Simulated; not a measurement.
Values are calculated unless marked as measured or tabulated.
Species: Se IV. Configuration: [Ar] 3d10 4s2 4p1 (the NIST ground configuration). Code: a radial shooting solver on a logarithmic mesh with Libxc functionals. Model: scalar-relativistic Kohn-Sham, BP86, spin-unpolarised, spherical densities, point nucleus.

Normalised radial functions P(r) = r R(r), r in bohr:

```
   r/bohr * 2s, o 2p, + 4s (the largest magnitude, 2.38, reaches the edge; | marks zero, & curves that meet)
 0.007097                             |&      *
 0.008196                             |&       *
  0.00939                             |&        *
  0.01084                             |&         *
  0.01252                             | &         *
  0.01446                             | &         *
  0.01657                             | +o         *
  0.01914                             | + o        *
   0.0221                             | + o        *
  0.02552                             | +   o      *
  0.02948                             | +    o     *
  0.03377                             | +     o  *
    0.039                             |+       *o
  0.04504                             |+     *    o
  0.05202                             +  *           o
  0.06008                            *+                o
  0.06883                        *   +|                  o
  0.07949                   *       + |                     o
   0.0918              *            + |                       o
    0.106         *                +  |                         o
   0.1224      *                   +  |                          o
   0.1403   *                      +  |                          o
    0.162  *                       +  |                         o
   0.1871   *                       + |                       o
   0.2161     *                      +|                    o
   0.2495         *                   |+               o
   0.2859             *               | +          o
   0.3302                 *           |   +     o
   0.3813                     *       |    +o
   0.4404                        *    |   o+
   0.5086                           * | o +
   0.5827                            *|o +
   0.6729                             &+
   0.7771                           + &
   0.8975                        +    &
    1.036                      +      &
    1.188                    +        &
    1.371                   +         &
    1.584                   +         &
    1.829                    +        &
    2.096                      +      &
     2.42                        +    &
    2.795                          +  &
    3.228                           + &
    3.728                            +&
    4.271                             &
    4.933                             &
    5.697                             &
    6.579                             &
    7.598                             &
    8.705                             &
    10.05                             &
    11.61                             &
```

2s: eigenvalue -1644.5 eV, 1 radial node at r = 0.0589 bohr, <r> = 0.196 bohr, 90 % of the charge inside 0.303 bohr. 2p: eigenvalue -1450.9 eV, 0 radial nodes, <r> = 0.171 bohr, 90 % of the charge inside 0.279 bohr. 4s: eigenvalue -49.536 eV, 3 radial nodes at r = 0.0565, 0.232, 0.697 bohr, <r> = 1.64 bohr, 90 % of the charge inside 2.39 bohr.

Cost: the calculation behind this took 0.11 s on one thread of AMD EPYC 7R43. The host was shared with other jobs.
